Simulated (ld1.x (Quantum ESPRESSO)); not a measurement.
## Pseudopotential generation for polonium: TM, PBE, scalar-relativistic.

The input file (ld1.x (Quantum ESPRESSO) 7.5):

```
&input
   title='Po', zed=84., rel=1, dft='PBE', iswitch=3,
   config='[Xe] 4f14 5d10 6s2 6p4',
   nld=2, rlderiv=1.95, eminld=-3.0, emaxld=5.0, deld=0.02
 /
 &inputp
   pseudotype=2, tm=.true., lloc=-1, rcloc=1.45,
   nlcc=.false.,
   file_pseudopw='Po.UPF', file_wfcaegen='ae.wfc', file_wfcncgen='nc.wfc', file_beta='beta', file_chi='chi'
 /
2
6S  1  0   2.00   0.00  1.60  1.60  0.0
6P  2  1   4.00   0.00  1.80  1.80  0.0
 &test
   configts(1)='6s2 6p4'
 /
```

Command:

```bash
ld1.x < Po.in > Po.out
```

Output (shortened: banner, matrices, multipoles, cross overlaps and the repeated all-electron block are left out):

```
Program LD1 v.7.5
     --------------------------- All-electron run ----------------------------

     Po
     scalar relativistic calculation

     atomic number is 84.00
     dft =PBE   lsd =0 sic =0 latt =0  beta=0.20 tr2=1.0E-14
     Exchange-correlation= PBE
                           (   1   4   3   4   0   0   0)
     mesh =1283 r(mesh) =  98.90732 a.u. xmin = -7.00 dx = 0.01250
     1 Ry =  13.60569312 eV, c = 137.03599908

     n l     nl                  e(Ry)          e(Ha)          e(eV)
     1 0     1S 1( 2.00)     -6856.7292     -3428.3646    -93290.5530
     2 0     2S 1( 2.00)     -1237.4944      -618.7472    -16836.9692
     2 1     2P 1( 6.00)     -1055.2331      -527.6166    -14357.1782
     3 0     3S 1( 2.00)      -300.3408      -150.1704     -4086.3442
     3 1     3P 1( 6.00)      -248.4715      -124.2358     -3380.6275
     4 0     4S 1( 2.00)       -69.8521       -34.9261      -950.3868
     4 1     4P 1( 6.00)       -52.8670       -26.4335      -719.2927
     3 2     3D 1(10.00)      -197.2804       -98.6402     -2684.1359
     5 0     5S 1( 2.00)       -12.6350        -6.3175      -171.9081
     5 1     5P 1( 6.00)        -7.8046        -3.9023      -106.1875
     4 2     4D 1(10.00)       -33.7307       -16.8653      -458.9292
     4 3     4F 1(14.00)       -12.7249        -6.3624      -173.1306
     5 2     5D 1(10.00)        -2.4423        -1.2211       -33.2290
     6 0     6S 1( 2.00)        -1.2430        -0.6215       -16.9122
     6 1     6P 1( 4.00)        -0.4132        -0.2066        -5.6218

     final scf error:  3.5E-15 reached in  26 iterations

     Etot =  -44385.439249 Ry,  -22192.719625 Ha, -603894.665552 eV

     Ekin =   50552.861675 Ry,   25276.430837 Ha,  687806.722436 eV
     Encl = -111109.922887 Ry,  -55554.961443 Ha,-1511727.513715 eV
     Eh   =   16977.218309 Ry,    8488.609155 Ha,  230986.822401 eV
     Exc  =    -805.596347 Ry,    -402.798173 Ha,  -10960.696674 eV

     normalization and overlap integrals

     s(1S/1S) =  1.000000  <r> =   0.0155  <r2> =    0.0003  r(max) =   0.0095
     s(2S/2S) =  1.000000  <r> =   0.0654  <r2> =    0.0051  r(max) =   0.0554
     s(2P/2P) =  1.000000  <r> =   0.0597  <r2> =    0.0044  r(max) =   0.0465
     s(3S/3S) =  1.000000  <r> =   0.1687  <r2> =    0.0326  r(max) =   0.1563
     s(3P/3P) =  1.000000  <r> =   0.1711  <r2> =    0.0340  r(max) =   0.1563
     s(4S/4S) =  1.000000  <r> =   0.3700  <r2> =    0.1544  r(max) =   0.3479
     s(4P/4P) =  1.000000  <r> =   0.3954  <r2> =    0.1775  r(max) =   0.3703
     s(3D/3D) =  1.000000  <r> =   0.1551  <r2> =    0.0281  r(max) =   0.1280
     s(5S/5S) =  1.000000  <r> =   0.8092  <r2> =    0.7329  r(max) =   0.7552
     s(5P/5P) =  1.000000  <r> =   0.9208  <r2> =    0.9546  r(max) =   0.8346
     s(4D/4D) =  1.000000  <r> =   0.4143  <r2> =    0.1979  r(max) =   0.3750
     s(4F/4F) =  1.000000  <r> =   0.4290  <r2> =    0.2190  r(max) =   0.3351
     s(5D/5D) =  1.000000  <r> =   1.1747  <r2> =    1.5909  r(max) =   0.9942
     s(6S/6S) =  1.000000  <r> =   2.0552  <r2> =    4.7726  r(max) =   1.7890
     s(6P/6P) =  1.000000  <r> =   2.8232  <r2> =    9.2081  r(max) =   2.2972

     ------------------------ End of All-electron run ------------------------

     --------------------- Generating NC pseudopotential ---------------------

      Generating local potential from pseudized AE potential:
      Matching radius rcloc =   1.4500

      Local pseudo, rcloc= 1.447 Estimated cut-off energy=    12.06 Ry

      Wfc   6S  rcut= 1.599  Using Troullier-Martins method

      Wfc   6P  rcut= 1.812  Using Troullier-Martins method

     ------------------- End of pseudopotential generation -------------------

     Computing logarithmic derivative in   1.94051
     Computing logarithmic derivative in   1.94051
     Computing the partial wave expansion
     R is outside the sphere for l=    0 j= 0.00
     R is outside the sphere for l=    1 j= 0.00

     ---------------------- Testing the pseudopotential ----------------------

     Po
     scalar relativistic calculation

     atomic number is 84.00   valence charge is  6.00
     dft =PBE   lsd =0 sic =0 latt =0  beta=0.20 tr2=1.0E-14
     mesh =1283 r(mesh) =  98.90732 xmin = -7.00 dx = 0.01250

     n l     nl             e AE (Ry)        e PS (Ry)    De AE-PS (Ry)
     1 0     6S   1( 2.00)       -1.24302       -1.24303        0.00000
     2 1     6P   1( 4.00)       -0.41319       -0.41319       -0.00001

     eps = 5.6E-17  iter =  6

     Etot =  -44385.439249 Ry,  -22192.719625 Ha, -603894.665552 eV
     Etotps =   -15.866307 Ry,      -7.933154 Ha,    -215.872108 eV

     Ekin =       4.412194 Ry,       2.206097 Ha,      60.030960 eV
     Encl =     -35.265565 Ry,     -17.632782 Ha,    -479.812449 eV
     Ehrt =      12.676996 Ry,       6.338498 Ha,     172.479324 eV
     Ecxc =      -3.239234 Ry,      -1.619617 Ha,     -44.072025 eV
     Epseu=       5.549301 Ry,       2.774650 Ha,      75.502081 eV

     ---------------------- End of pseudopotential test ----------------------
```

Note: ghost states, extra bound levels that the all-electron valence spectrum of the same l lacks: s at -145.5 eV, p at -39.4 eV, d at -31.7 eV. A true bound ghost makes a file unfit for plane-wave use.

Generation and configuration tests took about 1.9 s on one core of a shared server CPU.

Transferability test of the new file with ld1.x, input:

```
&input
   title='Po', zed=84., rel=1, dft='PBE', iswitch=2,
   config='[Xe] 4f14 5d10 6s2 6p4'
 /
 &test
   file_pseudo='Po.UPF', nconf=8,
   configts(1)='6s2 6p4',
   configts(2)='6s2 6p3',
   configts(3)='6s2 6p2',
   configts(4)='6s2 6p1',
   configts(5)='6s0 6p6',
   configts(6)='6s2 6p3.5',
   configts(7)='6s1 6p4',
   configts(8)='6s1 6p5'
 /
```

```bash
ld1.x < Po.test.in > Po.test.out
```

Pseudopotential blocks of its output, shortened (energy terms left out):

```
     ---------------------- Testing the pseudopotential ----------------------

     n l     nl             e AE (Ry)        e PS (Ry)    De AE-PS (Ry)
     1 0     6S   1( 2.00)       -1.24302       -1.24303        0.00000
     2 1     6P   1( 4.00)       -0.41319       -0.41319       -0.00001

     eps = 7.5E-15  iter =  5

     Etot =  -44385.439249 Ry,  -22192.719625 Ha, -603894.665552 eV
     Etotps =   -15.866306 Ry,      -7.933153 Ha,    -215.872095 eV

     ---------------------- End of pseudopotential test ----------------------

          ---------------------- Testing the pseudopotential ----------------------

     n l     nl             e AE (Ry)        e PS (Ry)    De AE-PS (Ry)
     1 0     6S   1( 2.00)       -1.83613       -1.83841        0.00228
     2 1     6P   1( 3.00)       -0.95326       -0.95407        0.00081

     eps = 3.2E-15  iter = 12

     Etot =  -44384.762375 Ry,  -22192.381188 Ha, -603885.456212 eV
     Etotps =   -15.188780 Ry,      -7.594390 Ha,    -206.653879 eV
     dEtot_ae =       0.676874 Ry
     dEtot_ps =       0.677526 Ry,   Delta E=      -0.000652 Ry

     ---------------------- End of pseudopotential test ----------------------

          ---------------------- Testing the pseudopotential ----------------------

     n l     nl             e AE (Ry)        e PS (Ry)    De AE-PS (Ry)
     1 0     6S   1( 2.00)       -2.49657       -2.50222        0.00565  !
     2 1     6P   1( 2.00)       -1.55497       -1.55681        0.00184

     eps = 6.6E-15  iter = 11

     Etot =  -44383.513257 Ry,  -22191.756629 Ha, -603868.461098 eV
     Etotps =   -13.937670 Ry,      -6.968835 Ha,    -189.631668 eV
     dEtot_ae =       1.925992 Ry
     dEtot_ps =       1.928636 Ry,   Delta E=      -0.002644 Ry

     ---------------------- End of pseudopotential test ----------------------

          ---------------------- Testing the pseudopotential ----------------------

     n l     nl             e AE (Ry)        e PS (Ry)    De AE-PS (Ry)
     1 0     6S   1( 2.00)       -3.20711       -3.21489        0.00778  !
     2 1     6P   1( 1.00)       -2.20354       -2.20342       -0.00012

     eps = 5.7E-15  iter = 15

     Etot =  -44381.638436 Ry,  -22190.819218 Ha, -603842.952859 eV
     Etotps =   -12.060542 Ry,      -6.030271 Ha,    -164.092034 eV
     dEtot_ae =       3.800813 Ry
     dEtot_ps =       3.805764 Ry,   Delta E=      -0.004951 Ry

     ---------------------- End of pseudopotential test ----------------------

          ---------------------- Testing the pseudopotential ----------------------

     n l     nl             e AE (Ry)        e PS (Ry)    De AE-PS (Ry)
     1 0     6S   1( 0.00)       -1.38156       -1.37638       -0.00519  !
     2 1     6P   1( 6.00)       -0.50474       -0.50606        0.00132

     eps = 3.6E-15  iter = 15

     Etot =  -44383.731763 Ry,  -22191.865882 Ha, -603871.434025 eV
     Etotps =   -14.163317 Ry,      -7.081658 Ha,    -192.701739 eV
     dEtot_ae =       1.707486 Ry
     dEtot_ps =       1.702990 Ry,   Delta E=       0.004496 Ry

     ---------------------- End of pseudopotential test ----------------------

          ---------------------- Testing the pseudopotential ----------------------

     n l     nl             e AE (Ry)        e PS (Ry)    De AE-PS (Ry)
     1 0     6S   1( 2.00)       -1.52960       -1.53054        0.00094
     2 1     6P   1( 3.50)       -0.67419       -0.67449        0.00030

     eps = 1.7E-15  iter = 12

     Etot =  -44385.168357 Ry,  -22192.584178 Ha, -603890.979873 eV
     Etotps =   -15.595227 Ry,      -7.797613 Ha,    -212.183871 eV
     dEtot_ae =       0.270892 Ry
     dEtot_ps =       0.271079 Ry,   Delta E=      -0.000187 Ry

     ---------------------- End of pseudopotential test ----------------------

          ---------------------- Testing the pseudopotential ----------------------

     n l     nl             e AE (Ry)        e PS (Ry)    De AE-PS (Ry)
     1 0     6S   1( 1.00)       -1.91203       -1.91285        0.00082
     2 1     6P   1( 4.00)       -1.00805       -1.01017        0.00212

     eps = 6.7E-15  iter = 18

     Etot =  -44383.869002 Ry,  -22191.934501 Ha, -603873.301247 eV
     Etotps =   -14.295068 Ry,      -7.147534 Ha,    -194.494308 eV
     dEtot_ae =       1.570247 Ry
     dEtot_ps =       1.571238 Ry,   Delta E=      -0.000991 Ry

     ---------------------- End of pseudopotential test ----------------------

          ---------------------- Testing the pseudopotential ----------------------

     n l     nl             e AE (Ry)        e PS (Ry)    De AE-PS (Ry)
     1 0     6S   1( 1.00)       -1.31456       -1.31338       -0.00117
     2 1     6P   1( 5.00)       -0.46037       -0.46123        0.00086

     eps = 4.5E-15  iter = 22

     Etot =  -44384.597246 Ry,  -22192.298623 Ha, -603883.209513 eV
     Etotps =   -15.025056 Ry,      -7.512528 Ha,    -204.426305 eV
     dEtot_ae =       0.842003 Ry
     dEtot_ps =       0.841250 Ry,   Delta E=       0.000753 Ry

     ---------------------- End of pseudopotential test ----------------------
```
